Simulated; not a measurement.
`[F][Sb]([Cl])[Cl]` + `FCBCl` → `[Cl][Sb]([Cl])[Cl]` + `FBCF`  (redistribution)

Calculated with an electronic-structure code (gas phase, PBE0-D4/def2-TZVP geometries, no zero-point term in ΔE). CCSD(T)/CBS adds triple-zeta CCSD(T) − MP2 to the extrapolated MP2 energy (def2 sets, frozen cores). DFT in def2-TZVPP. B3LYP here is the variant with VWN-RPA as its local correlation; programs differ in this. Elements past krypton have def2 core potentials. For Sb outer-core shells are correlated without core-valence functions, which leaves a few kJ/mol of doubt a bond. One conformer a species, not always the lowest.

`[F][Sb]([Cl])[Cl]`:

```xyz
4

F    -1.611    0.548   -0.212
Sb    0.030   -0.195   -0.811
Cl    1.387    1.435    0.147
Cl    0.195   -1.788    0.876
```

`FCBCl`:

Z-matrix (Å, degrees):
```
C
B 1 1.557
F 1 1.379 2 115.8
H 1 1.101 2 108.9 3 122.8
H 1 1.101 2 108.9 3 -122.8
Cl 2 1.731 1 122.1 3 0.0
H 2 1.193 1 119.3 3 -180.0
```

`[Cl][Sb]([Cl])[Cl]`:

Z-matrix (Å, degrees):
```
Sb
Cl 1 2.334
Cl 1 2.334 2 97.6
Cl 1 2.334 2 97.6 3 -98.7
```

`FBCF`:

Cartesian coordinates in Å:
```
F 1.633 -0.621 -0.783
B 0.738 0.275 -0.429
C -0.567 -0.147 0.321
F -0.676 -1.503 0.564
H 0.946 1.426 -0.697
H -1.445 0.180 -0.256
H -0.629 0.389 1.280
```

```json
{"level": "PBE-D4", "ΔE (kJ/mol)": "-59.5"}
{"level": "B3LYP-D4", "ΔE (kJ/mol)": "-67.3"}
{"level": "BLYP", "ΔE (kJ/mol)": "-61.2"}
{"level": "HF/def2-SVP", "ΔE (kJ/mol)": "-87.4"}
```

What does CCSD(T)/CBS give? (Best estimate.)

Computed: -63.2 kJ/mol. The listed levels differ from it by 3.7, -4.1, 2.0, -24.2 kJ/mol.

Largest T1 diagnostic among the species: 0.014.

From r2SCAN to r2SCAN0 (25 % exact exchange), in def2-TZVPP and without D4, ΔE moves by −5.4 kJ/mol. In def2-TZVPP, CCSD(T) changes the Hartree–Fock value by +12.5 kJ/mol (the triples alone add +1.9 kJ/mol) and MP2 changes it by +11.1 kJ/mol. At CCSD(T), def2-SVP lies −7.3 kJ/mol from the extrapolated value and def2-TZVPP −0.5 kJ/mol.

CCSD(T)/CBS has its own doubt, a few kJ/mol and more with outer-core shells, so smaller differences from it don't rank the levels.

Wall times of runs on species here (4 to 7 atoms): CCSD(T)/def2-SVP single point (4 runs), 1.7 to 2.5 s each; PBE-D4/def2-TZVPP single point (4 runs), 1.8 to 2.1 s each; PBE0-D4/def2-TZVPP single point (4 runs), 1.8 to 3.2 s each; PBE0-D4/def2-TZVP relaxation (4 runs), 16 to 20 s each; CCSD(T)/def2-TZVPP single point (4 runs), 23 to 52 s each; PBE0-D4/def2-TZVP vibrational analysis (4 runs), 44 to 77 s each. They ran on 2 threads of Arm Neoverse V1 (where recorded). Some hosts were shared, so the times are rough. The program was a development build.
